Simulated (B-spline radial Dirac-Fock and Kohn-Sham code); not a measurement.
# Elastic scattering of 54.3 eV electrons by the free radon atom

Calculated with a radial B-spline solver, using relativistic (Dirac) partial waves in the static field of the Dirac-Fock atom with Furness-McCarthy exchange, without polarisation or absorption potentials. Below a few hundred eV the neglected polarisation potential matters, most of all at small angles.

```tsv
θ (°)	dσ/dΩ (a₀²/sr)	Sherman function
5	23.5	-0.005
10	18.1	-0.013
15	11.7	-0.026
20	6.28	-0.054
25	2.83	-0.115
30	1.22	-0.215
35	0.798	-0.196
40	0.900	-0.023
45	1.13	0.115
50	1.34	0.207
55	1.49	0.270
60	1.56	0.310
65	1.52	0.335
70	1.35	0.354
75	1.04	0.371
80	0.681	0.368
85	0.387	0.220
90	0.307	-0.274
95	0.540	-0.434
100	1.09	-0.317
105	1.85	-0.219
110	2.63	-0.156
115	3.17	-0.116
120	3.31	-0.088
125	2.95	-0.068
130	2.18	-0.051
135	1.25	-0.033
140	0.480	0.003
145	0.220	0.071
150	0.707	0.011
155	2.00	-0.006
160	3.95	-0.008
165	6.19	-0.007
170	8.28	-0.005
175	9.76	-0.003
```

The total elastic cross section is 25.4 a₀², the first transport cross section 23.8 a₀² and the second, weighted with (3/2) sin²θ, 18.4 a₀². The mean deflection is ⟨1 − cos θ⟩ = 0.938, and 51 % of the collisions scatter beyond 90°.

On this grid of angles the cross section has minima near 35°, 90°, 145°, from interference among the few low partial waves with large phase shifts.
